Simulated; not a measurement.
System: silicic acid, sum formula H4SiO4, net charge 0, singlet state. 
Coordinates optimised at B3LYP-D3(BJ)/def2-TZVP:
SMILES: O[Si](O)(O)O
```xyz
9

O      0.7087     1.1979    -0.8589
Si     0.0000     0.0000     0.0000
O     -1.0360     0.7249     1.0373
O     -0.6792    -1.0119    -1.0906
O      1.0065    -0.9109     0.9122
H      0.9116     2.0123    -0.3920
H     -1.3277     0.2134     1.7961
H     -1.0750    -0.6154    -1.8708
H      1.4911    -1.6103     0.4667
```
Charge 0, spin multiplicity 1.

Basis-set convergence of Hartree-Fock and CCSD correlation energies (hartree) with the program. Correlated levels leave the core frozen unless marked. Spin-orbit coupling is left out. Non-relativistic.

```
basis            functions       E(HF)  E(corr, CCSD)
---------------  ---------  ----------  -------------
aug-cc-pV(D+d)Z        160  -590.99246       -0.92100
aug-cc-pV(T+d)Z        331           ?              ?
```

**Question.** Some entries are withheld; supply them.

**Answer.** 
- aug-cc-pV(T+d)Z, E(HF): -591.10134
- aug-cc-pV(T+d)Z, E(corr, CCSD): -1.11185
